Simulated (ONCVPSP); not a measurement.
Pu (Z = 94): variants of one ONCV potential

Base potential:

Pu, optimised norm-conserving Vanderbilt (ONCV), made with ONCVPSP 4.0.1 (LDA (Perdew-Zunger), scalar-relativistic). Core [Xe] 4f14 5d10 6s2, reference 5f6 6p6 7s2. Waves: 7s: rc 3.45 bohr, ncon 3, nbas 6, qcut 1.7 1/bohr, 2 projectors, debl 2.7 Ha; 6p: rc 1.95 bohr, ncon 3, nbas 6, qcut 3.6 1/bohr, 1 projector; d scattering state at 0.38 Ha: rc 3.55 bohr, ncon 3, nbas 6, qcut 3.1 1/bohr, 3 projectors, debl 3.3 Ha; 5f: rc 1.25 bohr, ncon 4, nbas 8, qcut 8.5 1/bohr, 2 projectors, debl 3.7 Ha. Local part: polynomial inside 1.00 bohr (lpopt 5, dvloc0 1 Ha). Core correction: Teter function, fcfact 4.5, rcfact 1.65.

In the d channel the program set the typed energies aside and used -0.055, 3.245, 6.545 Ha.

All-electron outer shells of the reference configuration (LDA (Perdew-Zunger), scalar-relativistic, ld1.x):

```json
{"shell": "6p", "level (eV)": "-22.54", "outermost node (bohr)": "0.85", "outermost maximum (bohr)": "1.56"}
{"shell": "7s", "level (eV)": "-4.04", "outermost node (bohr)": "1.69", "outermost maximum (bohr)": "3.43"}
{"shell": "5f", "level (eV)": "-2.13", "outermost node (bohr)": "0.42", "outermost maximum (bohr)": "0.99"}
```

Cutoffs, loose and tight: the cutoffs (Ha) at which the residual kinetic energy of the hardest occupied pseudo-wave falls to 1 and 0.1 mHa per electron. They do not see the model core or the augmentation charge, which bear on the density cutoff. Test errors are all-electron minus pseudo excitation energies from the reference, over the configurations 5f6 6p6 7s1; 5f6 6p6 7s0; 5f5 6p6 7s0; 5f6 6p5 7s2. A dash means not determined; rows that change the core or the reference have their own tests. The largest error is taken over the tests solved by every variant that gives reliable tests at all: 5f6 6p5 7s2; 5f6 6p6 7s0; 5f6 6p6 7s1.

A true bound ghost makes a file unfit for plane-wave use even where its test errors are small: the radial tests pick states by their node count and pass the ghost by.

| change | outcome | cutoff, loose | cutoff, tight | bound ghosts | GHOST(+) flags above zero | largest test error (meV) |
| --- | --- | --- | --- | --- | --- | --- |
| base | generated, projector energies reset by the program | 156 Ha | 180 Ha | s, p, d, f | s | -73 |
| all radii but the core radius scaled by about 0.77 (s 2.66, p 1.50, d 2.74, f 0.96 bohr); local potential polynomial inside 0.78 bohr (lpopt 5, dvloc0 1 Ha) | failed: ERROR pspot: first pseudo wave function has node, program will stop | – | – | – | – | – |
| all radii but the core radius scaled by about 0.85 (s 2.94, p 1.66, d 3.02, f 1.06 bohr); local potential polynomial inside 0.86 bohr (lpopt 5, dvloc0 1 Ha) | generated, projector energies reset by the program | 226 Ha | 257 Ha | s, p | s, d, f | -84 |
| all radii but the core radius scaled by about 0.92 (s 3.16, p 1.78, d 3.26, f 1.14 bohr); local potential polynomial inside 0.92 bohr (lpopt 5, dvloc0 1 Ha) | generated, projector energies reset by the program | 192 Ha | 219 Ha | s, p | s, d, f | -80 |
| all radii but the core radius scaled by about 1.12 (s 3.86, p 2.18, d 3.98, f 1.40 bohr); local potential polynomial inside 1.12 bohr (lpopt 5, dvloc0 1 Ha) | generated, projector energies reset by the program | 111 Ha | 139 Ha | s, p | s, d | -83 |
| all radii but the core radius scaled by about 1.17 (s 4.04, p 2.28, d 4.16, f 1.46 bohr); local potential polynomial inside 1.18 bohr (lpopt 5, dvloc0 1 Ha) | generated, projector energies reset by the program | 76 Ha | 126 Ha | s, p | d | -346 |
| all radii but the core radius scaled by about 1.25 (s 4.30, p 2.42, d 4.42, f 1.56 bohr); local potential polynomial inside 1.24 bohr (lpopt 5, dvloc0 1 Ha) | generated, projector energies reset by the program | 40 Ha | 105 Ha | s, p | d | -278 |
| all radii but the core radius scaled by about 1.31 (s 4.50, p 2.54, d 4.64, f 1.64 bohr); local potential polynomial inside 1.30 bohr (lpopt 5, dvloc0 1 Ha) | generated, projector energies reset by the program | 35 Ha | 90 Ha | s, p | s, d | 4 of 4 tests not solved or not reliable |

(1) What comes out with this change to the base: all radii but the core radius scaled by about 1.07 (s 3.68, p 2.08, d 3.80, f 1.34 bohr); local potential polynomial inside 1.06 bohr (lpopt 5, dvloc0 1 Ha)?

Results:

(1) outcome: generated, projector energies reset by the program; cutoff, loose: 129 Ha; cutoff, tight: 153 Ha; bound ghosts: s, p, d; GHOST(+) flags above zero: d; largest test error (meV): -105.

Reading the sweep of the scale of all radii but the core radius (base = 1) (base included, trends over the rows without a ghost): Bound ghosts are found at 0.85, 0.92, 1, 1.07, 1.12, 1.17, 1.25, 1.31. Every judged row has one, so this setting neither creates nor removes them. The generation fails at 0.77.

Run times: 9 timed runs behind this (1 unconverged or failed) lasted 1.8 to 6 s of wall time each (median 5.2 s), on one thread (processor not recorded).
